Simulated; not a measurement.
A set of 12 reactions (ligand exchange), with CCSD(T)/CBS values in kJ/mol:

| reaction | ΔE |
| --- | --- |
| `C#[C][In]([SiH3])[Cl]` + HCl → `C#[C][In]([Cl])[Cl]` + SiH₄ | -70.5 |
| `C#[C][In]([SiH3])[Cl]` + `[OH][Sc]([F])[Cl]` → `[F][Sc]([Cl])[O][SiH3]` + `C#[C][InH][Cl]` | -70.7 |
| `C[Si](N)(N)Cl` + H₂S → `C[Si](N)(N)S` + HCl | 48.5 |
| `CB(O)[SiH2]O` + `[SiH3]CS` → `O[SiH2]SC[SiH3]` + `CBO` | -83.4 |
| `C=C[SiH2][SiH2]C` + H₂S → `C=C[SiH2][SiH2]S` + CH₄ | -68.9 |
| `CNB[SiH2]C` + `OB(O)O` → `C[SiH2]OB(O)O` + `BNC` | -116.6 |
| `N[CH2][Al]([OH])[SH]` + HCl → `[OH][Al]([SH])[Cl]` + CH₃NH₂ | -184.6 |
| `C[N](C)[Cd][F]` + H₂S → `C[N](C)[Cd][SH]` + H–F | -57.6 |
| `[SiH3][N]([SiH3])[Sn][Cl]` + H₂S → `[SH][Sn][Cl]` + `[SiH3]N[SiH3]` | -30.7 |
| `C=[CH][Ge]([Cl])([Cl])[Cl]` + CH₃OH → `C[O][Ge]([Cl])([Cl])[Cl]` + `C=C` | -33.0 |
| `C[Se][BH][GeH3]` + `O[SiH2][SiH3]` → `[SiH3][SiH2][O][GeH3]` + `B[Se]C` | -32.2 |
| `[CH3][GeH]([NH2])[SiH3]` + PH₃ → `[CH3][GeH]([SiH3])[PH2]` + NH₃ | -32.9 |

Computed with an electronic-structure code on PBE0-D4/def2-TZVP structures; ΔE is electronic, products minus reactants. CCSD(T)/CBS adds triple-zeta CCSD(T) − MP2 to the extrapolated MP2 energy (def2 sets, frozen cores). This one scheme is used for every species. Functionals use def2-TZVPP. B3LYP here is the variant with VWN-RPA as its local correlation; programs differ in this. Elements past krypton have def2 core potentials. For Cd, Ge, In, Sc, Se, Sn outer-core shells are correlated without core-valence functions, which leaves a few kJ/mol of doubt a bond. Scalar relativity is left out up to krypton. Each species was taken in one conformer, which may not be the lowest.

Q: Give the mean, mean absolute and largest difference (level minus CCSD(T)/CBS, kJ/mol) for: PBE-D4, r2SCAN-D4, PBE0-D4, B3LYP-D4, ωB97M-V, B2PLYP, r2SCAN, PBE0, HF/def2-TZVPP, MP2/def2-TZVPP, CCSD/def2-TZVPP, SCS-MP2/def2-QZVPP, HF/CBS(def2), CCSD/CBS(def2). (An estimate is asked.)

A: Computed: 
| level | mean | mean absolute | largest |
| --- | --- | --- | --- |
| PBE-D4 | 6.6 | 10.9 | 21.9 |
| r2SCAN-D4 | 0.3 | 3.8 | -12.4 |
| PBE0-D4 | 2.8 | 6.8 | 14.6 |
| B3LYP-D4 | 0.1 | 3.9 | 11.3 |
| ωB97M-V | 0.0 | 3.1 | -7.6 |
| B2PLYP | -1.3 | 5.0 | -12.8 |
| r2SCAN | 0.3 | 4.2 | -14.8 |
| PBE0 | 2.8 | 7.0 | -21.8 |
| HF/def2-TZVPP | -11.1 | 18.3 | -32.7 |
| MP2/def2-TZVPP | -2.5 | 3.4 | -8.5 |
| CCSD/def2-TZVPP | 0.1 | 3.5 | -7.1 |
| SCS-MP2/def2-QZVPP | -3.5 | 5.2 | -12.9 |
| HF/CBS(def2) | -11.5 | 19.6 | -35.5 |
| CCSD/CBS(def2) | -0.8 | 2.2 | -4.0 |

The largest T1 diagnostic in the set is 0.016, for `C[N](C)[Cd][F]` (customary mark 0.02).

CCSD(T)/CBS is a level of theory with its own doubt, and the functionals carry their triple-zeta basis error, so these figures describe this set and don't rank the functionals.

Wall-clock times of runs on species here (2 to 15 atoms): PBE-D4/def2-TZVPP single point (42 runs), 0.2 to 5.5 s each on 2 to 4 threads, plus one NVIDIA H100 GPU for 2 of the runs; r2SCAN-D4/def2-TZVPP single point (42 runs), 0.45 to 13 s each on 2 to 4 threads, plus one NVIDIA H100 GPU for 2 of the runs; B97M-V/def2-TZVPP single point (35 runs), 0.45 to 21 s each on 2 to 4 threads; CCSD(T)/def2-QZVPP single point (13 runs), 0.75 to 87 s each on 2 threads, plus one NVIDIA H100 GPU for 5 of the runs; PBE0-D4/def2-TZVP relaxation (42 runs), 0.6 s to 2.5 min each on 2 to 4 threads, plus one NVIDIA H100 GPU for 3 of the runs; PBE0-D4/def2-TZVP vibrational analysis (35 runs), 1.2 s to 5.7 min each on 2 to 4 threads, plus one NVIDIA H100 GPU for one of the runs. They ran on various AMD EPYC, Arm Neoverse and Intel Xeon processors (where recorded). Some hosts and some GPUs were shared, and the program was a development build.
